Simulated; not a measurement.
# Which is lower?

The two ends of one reaction step of C8H8O3Si, singlet (PBE0-D4/def2-TZVP).

A:

C1  (-1.351, -0.015, -0.480)
C2  (-0.583, 1.124, -1.099)
C3  (0.715, 0.840, -1.263)
C4  (1.069, -0.544, -0.786)
Si5  (-0.490, -1.392, -1.469)
C6  (-0.740, -0.297, 0.922)
C7  (0.747, -0.623, 0.734)
C8  (1.464, 0.449, 1.521)
O9  (2.631, 0.612, 1.657)
O10  (0.548, 1.296, 2.100)
C11  (-0.743, 0.932, 1.799)
O12  (-1.671, 1.553, 2.200)
H13  (-2.429, 0.110, -0.455)
H14  (-1.044, 2.072, -1.349)
H15  (1.452, 1.525, -1.663)
H16  (2.076, -0.876, -1.023)
H17  (-0.656, -1.304, -2.939)
H18  (-0.733, -2.782, -0.981)
H19  (-1.299, -1.083, 1.434)
H20  (1.037, -1.594, 1.139)
(Å)

B:

```
20
angstrom
C -1.5175 0.1530 -1.2821
C -0.6523 1.1778 -1.1847
C 0.7757 0.8666 -1.3641
C 1.0948 -0.4163 -1.6103
Si -0.5114 -1.3542 -1.7138
C -0.5826 -0.5605 1.7904
C 0.7051 -0.8440 1.6280
C 1.4670 0.4214 1.7160
O 2.6368 0.6151 1.6528
O 0.5593 1.4421 1.9155
C -0.7081 0.9003 1.9903
O -1.6713 1.5635 2.1961
H -2.5847 0.2861 -1.1609
H -0.9560 2.1983 -0.9677
H 1.5128 1.6602 -1.2780
H 2.1181 -0.7388 -1.7517
H -0.7955 -1.8698 -3.0800
H -0.6388 -2.4890 -0.7585
H -1.4395 -1.2167 1.7971
H 1.1885 -1.7952 1.4657
```

Program: an electronic-structure code. Basis: def2-TZVPP. Cores are frozen in the correlated methods. B3LYP uses VWN-RPA correlation.

Problem. Which structure is lower at CCSD(T), and by how much? (An estimate is asked for; the value comes from the calculation.)

Solution. Computed: A, by 1.196 eV (electronic energy, against the other). By their contacts, A is C₈H₈O₃Si (O=C1OC(=O)C2C3C=CC([SiH2]3)C12) and B is a complex of C₄H₂O₃ (O=C1C=CC(=O)O1) + C₄H₆Si (C1=C[SiH2]C=C1).

All methods give the same order:

| method | E(B) − E(A) (eV) |
| --- | --- |
| SPW92 | 1.740 |
| PBE-D4 | 1.146 |
| BLYP-D4 | 0.597 |
| r2SCAN-D4 | 1.099 |
| B97M-V | 1.007 |
| PBE0-D4 | 1.404 |
| B3LYP-D4 | 0.838 |
| r2SCAN0-D4 | 1.329 |
| BHLYP-D4 | 1.051 |
| CAM-B3LYP-D4 | 1.091 |
| wB97X-V | 1.424 |
| wB97M-V | 1.274 |
| B2PLYP | 0.962 |
| PBE-QIDH | 1.582 |
| RPA on PBE | 1.216 |
| HF | 0.778 |
| MP2 | 1.411 |
| CCSD | 1.219 |
| CCSD(T) | 1.196 |

No T1 diagnostic of these runs exceeds 0.016. The restricted Hartree–Fock reference is unstable towards an unrestricted one at one or more of these structures.

For scale, one of the runs: CCSD(T)/def2-TZVPP, 495 basis functions, launched by `dft run in.yaml --threads 4 --pin off --events-out ev --progress --plain --max-ram 66560MiB --backend cuda --devices 0, --max-vram 37GiB`. The run took 66 s on 4 CPU threads of an AMD EPYC 7R13 and a share of one NVIDIA H100 (shared host), with 2.8 GiB of host memory at its peak.
